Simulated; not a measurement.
Problem. Coulomb parameter of the 4f shell of the terbium ion Tb2+ in the model configuration [Xe] 4f7.5 6s1.5, as a second difference U = [E(n + 0.5) + E(n - 0.5) - 2 E(n)] / (0.5)^2 with all orbitals relaxed. "Bare": the charge of the atom changes with n. "Screened": the 6s shell takes up the change at fixed total charge, which measures U(4f,4f) + U(6s,6s) - 2 U(4f,6s). All-electron calculation, scalar-relativistic Kohn-Sham, PBE, spin-unpolarised, spherical densities, finite nucleus; Fermi nuclear charge, rms radius 5.06 fm. Program: a radial shooting solver on a logarithmic mesh with Libxc functionals. Estimate both.

Solution. U(bare) = 18.584 eV, U(screened by 6s) = 8.184 eV, against the Slater integral F0(4f,4f) = 31.320 eV with frozen orbitals.

Run times: 5 timed runs behind this took 0.16 to 0.19 s of wall time each (median 0.16 s), on one thread (processor not recorded).
